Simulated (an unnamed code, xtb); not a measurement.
# C4H3N3O: 4 structures ranked

4 gas-phase structures of C4H3N3O, from a drawn sample of its isomers (lower ones may exist). Each was relaxed with GFN2-xTB:

A. `Cc1noc(C#N)n1`, a singlet
B. `O=Cc1ncncn1`, a singlet
C. `N#Cc1cnoc1N`, a singlet
D. `c1nc2n[nH]cc2o1`, a singlet

Q: Which do you expect lowest at r2SCAN-D4/def2-SVP//GFN2-xTB, and how would the others follow?

A: Calculated order at r2SCAN-D4/def2-SVP//GFN2-xTB: B (0.0), D (14.2), C (20.2), A (26.6) kcal/mol.

Energies above the lowest of each column, in kcal/mol; the last columns are at r2SCAN-D4/def2-SVP geometries and were run for some of them only (a dash: not run or not comparable):

```
structure  GFN2-xTB  HF/STO-3G  r2SCAN-D4/def2-SVP//GFN2-xTB  r2SCAN-D4/def2-SVP  CCSD(T)/def2-SVP + ΔMP2/def2-TZVPP
        B      14.8       14.6                           0.0                 0.0                                 0.0
        D       0.0       12.8                          14.2                13.4                                20.9
        C      35.5        9.5                          20.2                19.5                                19.8
        A      34.0        0.0                          26.6                   –                                   –
```

CCSD(T)/def2-SVP + ΔMP2/def2-TZVPP puts B lowest of those it was run on; GFN2-xTB picks D, HF/STO-3G picks A. CCSD(T)/def2-SVP + ΔMP2/def2-TZVPP orders those it was run on as B (0.0), C (19.8), D (20.9) kcal/mol. Flexible structures stand in one conformer each, not always the lowest. Frequencies (GFN2-xTB) were run for B, C, D alone. The ΔMP2 step shifts differences by up to 3.2 kcal/mol, which makes them less sure. ΔMP2 is the change of the MP2 energy from the smaller to the larger basis.

Over these structures GFN2-xTB departs from r2SCAN-D4/def2-SVP//GFN2-xTB by 10.0 kcal/mol on average once a common shift is removed. The r2SCAN-D4/def2-SVP//GFN2-xTB energy: about 1.3 s on a shared host (unnamed code, xtb 6.7.1).

Hardware used for the timed runs behind this: 2 threads of Intel Xeon Platinum 8559C (Emerald Rapids). The machines were shared with other jobs. The unnamed code was a development build.
